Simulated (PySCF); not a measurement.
Caution: the restricted solution is unstable towards spin-unrestricted or complex orbitals, so a lower solution exists.

```xyz
3

S      1.4133    -0.2061     0.0000
S     -0.2693     0.6323     0.0000
H     -1.1441    -0.4262     0.0000
```

Charge 1, multiplicity 1.

Task: Give the Mulliken and meta-Löwdin atomic charges from B3LYP-D3(BJ)/def2-TZVP run with PySCF.

Result: 
```json
[
 {"atom": "S1", "Mulliken (e)": "0.37", "meta-Löwdin (e)": "0.33"},
 {"atom": "S2", "Mulliken (e)": "0.40", "meta-Löwdin (e)": "0.52"},
 {"atom": "H3", "Mulliken (e)": "0.24", "meta-Löwdin (e)": "0.15"}
]
```
